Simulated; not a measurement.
The numbers below are computed, except where a source is named.
All-electron atom: the samarium ion Sm3+ in [Xe] 4f4 5d1 (not the ground configuration).

Level of theory: Dirac Kohn-Sham, exchange-only B88, spin-unpolarised, spherical densities, point nucleus; open shells are shared between the two j in proportion to 2j + 1 (a radial shooting solver on a logarithmic mesh with Libxc functionals).

Energy parts (hartree):
total: -10430.3039
kinetic: 11315.0010
electron-nucleus: -25481.5886
Hartree: 3968.9027
exchange: -232.6190

Orbitals (lengths in bohr, moments of r in powers of bohr):
orbital     occ.  eigenvalue (hartree)      <r^4>  small-component weight
1s1/2          2             -1715.344  1.317e-06                5.31e-02
2s1/2          2             -281.3567  0.0002113                1.17e-02
2p1/2          2             -266.7496  0.0001315                1.17e-02
2p3/2          4             -244.5900  0.0001696                1.09e-02
3s1/2          2             -62.80487   0.008333                3.66e-03
3p1/2          2             -56.52218   0.007633                3.60e-03
3p3/2          4             -52.03746   0.009238                3.37e-03
3d3/2          4             -41.14077   0.006804                3.25e-03
3d5/2          6             -40.16729   0.007218                3.19e-03
4s1/2          2             -13.61314     0.2053                1.16e-03
4p1/2          2             -11.19998     0.2349                1.09e-03
4p3/2          4             -10.20288     0.2830                1.01e-03
4d3/2          4              -6.22583     0.4063                8.56e-04
4d5/2          6              -6.04574     0.4311                8.36e-04
4f5/2    1.71429              -1.40865      1.998                5.08e-04
4f7/2    2.28571              -1.38468      2.086                5.01e-04
5s1/2          2              -2.70446      6.170                2.67e-04
5p1/2          2              -2.01410      9.589                2.19e-04
5p3/2          4              -1.86022      11.74                1.99e-04
5d3/2        0.4              -0.93674      43.62                1.09e-04
5d5/2        0.6              -0.92056      46.32                1.06e-04
6s1/2          0              -0.81781      175.1                5.80e-05
6p1/2          0              -0.64901      307.2                4.56e-05
6p3/2          0              -0.62227      357.4                4.29e-05

The highest occupied level is 5d5/2 at -25.050 eV. The density falls to 0.001 e/bohr^3 at r = 3.53 bohr. Summed over all electrons, <r^2> = 39.07 bohr^2, which gives a Langevin (diamagnetic) susceptibility term of -30.9 x 10^-6 cm^3/mol.

The run behind this took 0.09 s of wall time on one thread (processor not recorded).
